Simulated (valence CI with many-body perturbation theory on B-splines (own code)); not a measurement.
Results of a calculation; reference values are marked as such.
## Sensitivity of CI+MBPT for Lv CX

Level of theory: valence CI with perturbative core correlation (CI+MBPT): five valence electrons over a frozen Dirac-Fock core [He], a basis of 6 s, 6 p, 5 d, 3 f, 1 g functions for each j, with the one-electron correlation potential Σ1 (screened to all orders), the two-electron term Σ2, the three-electron term Σ3, Breit, model QED; selected single and double excitations, second order for the rest, scaled by the run's own slope (own B-spline code, finite nucleus).

No measured spectrum was set against this ion. As an estimate, large intervals hold to a few tenths of a per cent, small ones and those within an open d or f shell to about a per cent. Among the levels kept, up to 2500 cm⁻¹ of a level comes from second order outside the variational space, and about a tenth of that is noise between levels of different J, which matters for small intervals. The start configuration was taken from a lighter ion of the sequence.

The reference run has the lowest level (2s^2 2p1/2^2 2p3/2) J=3/2 and an ionisation energy of 43804.7 eV. Its largest variational space holds 9997 state functions.

Levels are named by their leading jj configuration (3d3/2^4 stands for four electrons in 3d with j = 3/2), which in mixed levels can hold well under half, so a name can repeat and another be missing.

Changed runs:
A. highest l with Σ1, explicit Σ2 and valence Breit (higher l get mean screening factors) 3 → 2
B. natural orbitals for correlation on → off
C. scale of Σ1 1 → 1.1; averaging of valence orbitals over low configurations on → off
D. start configuration 2s2 2p3 → 2s2 3p3 (bad on purpose)

Excitation energies of the reference run in eV, and shifts in cm⁻¹:

```
                     Level  Reference       A       B       C
(2s^2 2p1/2 2p3/2^2) J=3/2      13661    -354  -35459   +1072
(2s^2 2p1/2 2p3/2^2) J=5/2      13669     -53  -35317   +1049
(2s^2 2p1/2 2p3/2^2) J=1/2      13793    +158  -32220   +1088
(2s 2p1/2^2 2p3/2^2) J=5/2      14228    -384  -27717     +95
(2s 2p1/2^2 2p3/2^2) J=1/2      14444    +183  -21029    +126
(2s 2p1/2^2 2p3/2^2) J=3/2      14449    +131  -21904     +99
   (2s^2 2p1/2^2 3s) J=1/2      20007    -515   -9838    +158
(2s^2 2p1/2^2 3p1/2) J=1/2      20182    -464  -10940     -48
(2s^2 2p1/2^2 3p3/2) J=3/2      24213    -495  -15618    +243
(2s^2 2p1/2^2 3d3/2) J=3/2      24363    +343  -21894    +225
(2s^2 2p1/2^2 3d5/2) J=5/2      25128     -98  -22687    +234
      (2s^2 2p3/2^3) J=3/2      27562    -172  -52826   +2128
    Ionisation energy (eV)    43804.7  -0.079    -3.2  +0.028
```

Run D: It gave no result: the start configuration must fill the lowest shells above the core. The program said: "3p is not the lowest shell of its kind above the core".

Cost: 4 of the runs behind this took 5.6 to 6.3 s of wall time each, on one thread of Intel Xeon 6975P-C (Granite Rapids). The hosts were shared with other jobs.
